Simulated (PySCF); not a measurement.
PySCF was given this input:
```python
from pyscf import gto, scf, dft

mol = gto.Mole()
mol.atom = '''
    O     0.925012   -0.695889    0.132124
    C    -0.340510   -0.197161    0.155210
    O    -0.730364    0.993807   -0.111213
    H     1.469380   -0.326263   -0.588324
    H    -0.983495   -0.874114   -0.510223
'''
mol.basis = 'def2-sv(p)'
mol.charge = 0
mol.spin = 2
mol.verbose = 4
mol.build()

mf = dft.UKS(mol)
mf.xc = 'r2scan'
mf.kernel()
```

Q: Estimate the Mulliken (on the basis functions themselves) charges in atom order that R2SCAN/def2-SV(P) in PySCF returns for this input.

A: O1 -0.41, C2 0.06, O3 -0.13, H4 0.32, H5 0.15

Q: Give the <S^2> at the level R2SCAN/def2-SV(P).

A: 2.007

Q: Give the dipole moment at the level R2SCAN/def2-SV(P).

A: 1.99 D

Q: Give the HOMO energy at the level R2SCAN/def2-SV(P).

A: -4.15 eV

These values belong to the state on which the SCF converged, which isn't shown to be the lowest.

Q: Roughly what does it cost on one core?

A: roughly 10 core-seconds.
